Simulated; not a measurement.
Born–Oppenheimer molecular dynamics of C3H7ClSi (12 atoms, charge 0, multiplicity 1). It starts from a relaxed structure.

Level of theory: UKS r2SCAN/STO-3G.

| Item | Value |
| --- | --- |
| ensemble | NVT, Langevin thermostat |
| time step | 0.5 fs |
| steps asked | 110 |
| set temperature | 200 K |
| friction | 0.02 /fs |
| seed | 45549 |

First frame:

```xyz
12
Properties=species:S:1:pos:R:3
C -1.774 -0.100 0.505
Si 0.070 -0.084 0.783
C 1.168 -0.775 -0.529
C 1.153 0.785 -0.439
Cl 0.477 1.694 -1.887
H -2.270 0.670 1.107
H -2.212 -1.070 0.767
H -1.993 0.101 -0.550
H 0.532 -0.096 2.154
H 0.695 -1.188 -1.425
H 2.131 -1.248 -0.312
H 2.101 1.255 -0.140
```

(1) What does the run give?

(2) What happens to the structure?

(3) How do temperature and energy run in time?

## Answers

(1) The run went to its last step.

| Quantity | Value |
| --- | --- |
| steps done | 110 |
| time covered | 55 fs |
| mean temperature over the second half | 149 K |
| spread of the potential energy over the second half | 2.0 meV per atom |
| mean potential energy of the second half above the start | 14.4 meV per atom |

The mean temperature of the second half is 25 % below the set value. A run of 0.055 ps of so small a system gives no equilibrium averages. Limits of this set-up: minimal basis.

(2) The same pairs are bonded in the first frame and the last. Pairs count as bonded within 1.25 times the sum of covalent radii (0.12 Å more for H–H). Another seed would give other details.

(3) 
| time (fs) | T (K) | potential energy less start (eV) |
| --- | --- | --- |
| 0.0 | 183 | 0.000 |
| 2.5 | 133 | 0.070 |
| 5.0 | 145 | 0.071 |
| 7.5 | 74 | 0.162 |
| 10.0 | 115 | 0.127 |
| 12.5 | 76 | 0.173 |
| 15.0 | 109 | 0.146 |
| 17.5 | 95 | 0.176 |
| 20.0 | 120 | 0.142 |
| 22.5 | 119 | 0.139 |
| 25.0 | 99 | 0.155 |
| 27.5 | 131 | 0.135 |
| 30.0 | 144 | 0.160 |
| 32.5 | 160 | 0.153 |
| 35.0 | 126 | 0.216 |
| 37.5 | 129 | 0.188 |
| 40.0 | 147 | 0.190 |
| 42.5 | 160 | 0.132 |
| 45.0 | 152 | 0.171 |
| 47.5 | 170 | 0.165 |
| 50.0 | 171 | 0.201 |
| 52.5 | 143 | 0.178 |
| 55.0 | 114 | 0.195 |

Time of the run: 13 min on 1 thread of Arm Neoverse V1, with other jobs on the host, peak memory 0.18 GiB.
